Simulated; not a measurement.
Trial structure: F3H3Si3, drawn as F[SiH2][Si](F)(F)[SiH].

```xyz
9

F      1.4587    -1.4458    -1.2635
Si     0.8903    -0.4609    -0.0184
Si    -1.3192    -0.2093    -0.2160
F     -2.0670    -1.7174    -0.1198
F      1.2443    -1.1715     1.4691
Si     1.8717     1.5411    -0.1413
H     -1.8093     0.6538     0.8688
H     -1.6248     0.4103    -1.5138
H      1.3554     2.3997     0.9349
```
Charge 0, spin multiplicity 1.

Calculation: PBE0/def2-TZVP, restricted.

After 16 energy evaluations the energy has fallen by 20.2 kcal/mol and the intended bonds are there. The end point (C1): minimum.

Final geometry:
Distances (Å): F1–Si2 1.601, Si2–Si3 2.360, Si2–F5 1.607, Si2–Si6 2.403, Si3–F4 1.603, Si3–H7 1.486, Si3–H8 1.488, Si6–H9 1.529; angles (°): F1–Si2–Si3 108.3, F1–Si2–F5 106.0, F1–Si2–Si6 111.4, Si3–Si2–F5 109.5, Si3–Si2–Si6 116.9, F5–Si2–Si6 104.0, Si2–Si3–F4 113.2, Si2–Si3–H7 109.5, Si2–Si3–H8 108.8, F4–Si3–H7 108.4, F4–Si3–H8 108.0, H7–Si3–H8 108.9, Si2–Si6–H9 87.6.

Another start of this set ends 20.9 kcal/mol lower at this level (F[Si@H]1[SiH2][Si]1(F)F; C1). Bonds are judged by distance (1.2 times the sum of covalent radii, 1.32 for bridging hydrogen, 1.5 where pieces are held stiffly; atoms across a flat four-ring of two O, N, S or halogen bridges, and doubly bridged s-block atoms, are not joined).
